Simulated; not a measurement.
Species: C₄H₈N, net charge -1, singlet state. It need not be the lowest isomer of its formula. Whether it binds its extra electron was not tested at this geometry. 
Structure (B3LYP-D3(BJ)/def2-TZVP minimum search):
```xyz
13

C     -1.4861     0.2252     0.3302
C     -0.5409    -0.9895     0.1831
C      0.7097    -0.0503     0.1938
C     -0.3462     1.1342    -0.1738
N      1.7650    -0.4154    -0.6346
H     -1.7330     0.4224     1.3781
H     -2.4227     0.2106    -0.2375
H     -0.6087    -1.4330    -0.8142
H     -0.5899    -1.7876     0.9325
H      0.9530     0.1441     1.2712
H     -0.2241     2.1199     0.2936
H     -0.3543     1.2400    -1.2618
H      2.6060     0.0746    -0.3193
```
Charge -1, spin multiplicity 1.

Parts of the frozen-core correlation energy in 6-31G* (hartree). Frozen orbitals: 5; correlated occupied orbitals by spin: 15 and 15; virtual: 71 and 71. Spin-orbit coupling is left out. No relativistic terms.

```csv
term,value
reference (HF),-210.43986
MP2 opposite-spin,?
MP2 same-spin,?
CCSD correlation,-0.74310
(T),?
T1 diagnostic,0.012
largest doubles amplitude,0.021
```

What belongs in the gaps?


- MP2 opposite-spin, value: -0.52126
- MP2 same-spin, value: -0.17412
- (T), value: -0.02469
